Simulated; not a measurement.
Results of a calculation; reference values are marked as such.
Species: Ta II. Configuration: [Xe] 4f14 5d3 6s1 (the NIST ground configuration). Level of theory: scalar-relativistic Kohn-Sham, LDA (Slater exchange, Perdew-Wang correlation), spin-polarised, spherical densities, point nucleus; open shells are filled with parallel spins first (spin-orbit coupling, left out, can overturn this in heavy ions) (a radial shooting solver on a logarithmic mesh with Libxc functionals).

Normalised radial functions P(r) = r R(r), r in bohr:

r           5p up
0.001708   0.0039
0.002716   0.0084
0.004285   0.0178
0.006761   0.0369
0.01067    0.0732
0.01683    0.1338
0.02677    0.2115
0.04223    0.2456
0.06663    0.1179
0.1051    -0.2009
0.1659    -0.3309
0.2617     0.1640
0.4162     0.5031
0.6567    -0.2666
1.036     -0.9972
1.635     -0.7276
2.579     -0.2050
4.102     -0.0176
6.472     -0.0003
10.21     0.0000

5p up: eigenvalue -47.330 eV, 3 radial nodes at r = 0.0804, 0.234, 0.584 bohr, <r> = 1.30 bohr, 90 % of the charge inside 1.91 bohr.

The run behind this took 0.31 s (wall time) on one thread of Arm Neoverse V2. The host was shared, so the time is rough.
